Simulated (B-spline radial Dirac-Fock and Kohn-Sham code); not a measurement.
Level of theory: configuration-average Dirac-Fock orbitals; a radial B-spline solver.

**Question.** This computed X-ray form factor belongs to an atom or ion in its tabulated ground configuration. Which?

```tsv
sin θ/λ (Å⁻¹)	f₀
0.14	59.394
0.16	59.210
0.23	58.384
0.27	57.790
0.32	56.930
0.38	55.737
0.46	53.904
1.8	20.486
3.01	12.711
```

**Answer.** Am³⁵⁺, with 60 electrons in [Kr] 4d10 4f14. f₀ tends to the number of electrons as s goes to zero, which the first rows give only roughly, and the rate of fall reflects the nuclear charge, 95.
